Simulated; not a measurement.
The numbers below are computed, except where a source is named.
All-electron atom: the ytterbium ion Yb4+ in [Xe] 4f12. Code: a radial shooting solver on a logarithmic mesh with Libxc functionals. Model: Dirac Kohn-Sham, PW91, spin-unpolarised, spherical densities, point nucleus; open shells fill j = l - 1/2 first.

Normalised radial functions P(r) = r R(r) (large component), r in bohr:

r,4d3/2,5p3/2,4f5/2
0.00189,0.0001,0.0028,0.0000
0.002501,0.0003,0.0048,0.0000
0.003283,0.0005,0.0079,0.0000
0.004343,0.0010,0.0130,0.0000
0.005747,0.0021,0.0213,0.0000
0.007543,0.0041,0.0338,0.0000
0.009981,0.0083,0.0531,0.0001
0.0131,0.0164,0.0802,0.0002
0.01733,0.0327,0.1178,0.0005
0.02293,0.0636,0.1637,0.0013
0.0301,0.1177,0.2089,0.0032
0.03983,0.2118,0.2388,0.0083
0.05228,0.3529,0.2250,0.0198
0.06917,0.5475,0.1360,0.0465
0.09153,0.7527,-0.0366,0.1022
0.1201,0.8657,-0.2345,0.2038
0.159,0.7432,-0.3427,0.3775
0.2086,0.2813,-0.2227,0.6169
0.2761,-0.4795,0.1299,0.8989
0.3653,-1.2055,0.4653,1.1314
0.4794,-1.5009,0.4466,1.2145
0.6344,-1.2718,-0.0127,1.1148
0.8327,-0.7794,-0.6062,0.8875
1.102,-0.3329,-0.9710,0.6079
1.458,-0.0950,-0.9116,0.3554
1.913,-0.0174,-0.5847,0.1746
2.532,-0.0016,-0.2479,0.0652
3.323,-0.0001,-0.0685,0.0180
4.397,0.0000,-0.0095,0.0028

4d3/2: eigenvalue -239.16 eV, 1 radial node at r = 0.233 bohr, <r> = 0.550 bohr, 90 % of the charge inside 0.826 bohr. 5p3/2: eigenvalue -71.552 eV, 3 radial nodes at r = 0.0869, 0.252, 0.631 bohr, <r> = 1.37 bohr, 90 % of the charge inside 1.99 bohr. 4f5/2: eigenvalue -57.930 eV, 0 radial nodes, <r> = 0.692 bohr, 90 % of the charge inside 1.17 bohr.

Cost: the run behind this took 0.22 s (wall time) on one thread (processor not recorded).
